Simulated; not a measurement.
One step, several reactants

1,1-elimination that frees a divalent centre: in every member these bonds form or tighten: Cl–Si; these break or loosen: Cl–Si, Si–Si. Only the spectator groups change.

Gas-phase electronic energies, without zero-point energy, by CCSD(T) at an estimated basis limit (MP2 extrapolated from triple and quadruple zeta, plus CCSD(T) − MP2 in triple zeta); the program, def2-TZVPP and QZVPP, frozen cores, on PBE0-D4/def2-TZVP structures. Extrapolation: Hartree–Fock as exp(−7.88 √X), correlation as X^−2.97. All energies, in eV, count from the reactant; the end structure is reached by relaxing down from the saddle. Brackets give SMILES, or, where every atom is bracketed, only which atoms are joined. Steps whose reference was doubtful or whose search ended elsewhere are left out.

| reactants | products | saddle | end structure |
| --- | --- | --- | --- |
| Si₂H₅Cl ([SiH3][SiH2][Cl]) | SiH₃Cl ([SiH3][Cl]) + SiH₂, still joined by a dative Cl–Si bond | 2.255 | 2.070 |
| Si₂H₃Cl₃ ([SiH3][Si]([Cl])([Cl])[Cl]) | SiH₃Cl ([SiH3][Cl]) + SiCl₂ | ? | 1.472 |
| CH₇ClSi₂ ([CH3][SiH]([SiH3])[Cl]) | SiH₃Cl ([SiH3][Cl]) + CH₄Si ([CH3][SiH]), still joined by a dative Cl–Si bond | 2.333 | 2.239 |
| Si₃H₇Cl ([SiH3][SiH]([SiH3])[Cl]) | SiH₃Cl ([SiH3][Cl]) + Si₂H₄ ([SiH][SiH3]), still joined by a dative Cl–Si bond | 2.186 | 2.006 |

Q: What is the height of the saddle for Si₂H₃Cl₃ ([SiH3][Si]([Cl])([Cl])[Cl])? (An estimate is asked for; the value comes from the calculation.)

A: Computed: 2.071 eV relative to the reactant, the lowest of the series.

Losses and insertions of silylenes and their heavier kin drive the gas-phase chemistry of silicon and germanium vapour deposition.

The T1 diagnostic stays at or below 0.014.

For scale, one of the runs: CCSD(T)/def2-TZVPP, 266 basis functions, launched by `dft run in.yaml --threads 4 --pin off --events-out ev --progress --plain --max-ram 9574MiB`. The run took 3.2 min on 4 CPU threads of an Intel Xeon (shared host), with 5.7 GiB of host memory at its peak.
